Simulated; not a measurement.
The hafnium ion Hf2+, 70 electrons, occupied as [Xe] 4f14 5d1.5 5f0.5 (fractional occupations, a model configuration). All-electron calculation, Dirac Kohn-Sham, exchange-only B88, spin-unpolarised, spherical densities, finite nucleus; open shells are shared between the two j in proportion to 2j + 1; Fermi nuclear charge, rms radius 5.347 fm. Program: a radial shooting solver on a logarithmic mesh with Libxc functionals.

Normalised radial functions P(r) = r R(r) (large component), r in bohr:

r           5p3/2    5d3/2    5f5/2
0.001861   0.0029   0.0000   0.0000
0.002563   0.0053   0.0001   0.0000
0.003557   0.0096   0.0002   0.0000
0.004938   0.0171   0.0004   0.0000
0.006855   0.0300   0.0009   0.0000
0.009517   0.0512   0.0020   0.0000
0.01321    0.0838   0.0046   0.0000
0.01834    0.1296   0.0103   0.0000
0.02526    0.1827   0.0216   0.0001
0.03506    0.2281   0.0440   0.0003
0.04867    0.2266   0.0827   0.0010
0.06756    0.1290   0.1383   0.0027
0.09379   -0.0779   0.1943   0.0067
0.1302    -0.2935   0.2044   0.0148
0.1807    -0.2960   0.1077   0.0285
0.2489     0.0314  -0.0959   0.0454
0.3455     0.4409  -0.2918   0.0597
0.4796     0.4016  -0.2753   0.0610
0.6658    -0.1939   0.0149   0.0448
0.9243    -0.8225   0.4151   0.0133
1.283     -0.9733   0.6973  -0.0320
1.781     -0.6673   0.7395  -0.0962
2.453     -0.2882   0.5762  -0.1863
3.405     -0.0697   0.3212  -0.3052
4.727     -0.0081   0.1171  -0.4096
6.562     -0.0003   0.0240  -0.4112
9.109     0.0000   0.0021  -0.2612
12.65     0.0000   0.0001  -0.0877
17.55     0.0000   0.0000  -0.0123

5p3/2: eigenvalue -50.545 eV, 3 radial nodes at r = 0.0841, 0.243, 0.609 bohr, <r> = 1.37 bohr, 90 % of the charge inside 2.01 bohr. 5d3/2: eigenvalue -18.813 eV, 2 radial nodes at r = 0.217, 0.657 bohr, <r> = 2.03 bohr, 90 % of the charge inside 3.15 bohr. 5f5/2: eigenvalue -5.218 eV, 1 radial node at r = 1.03 bohr, <r> = 6.33 bohr, 90 % of the charge inside 9.33 bohr.

Timing: the run behind this took 0.22 s of wall time on one thread (processor not recorded).
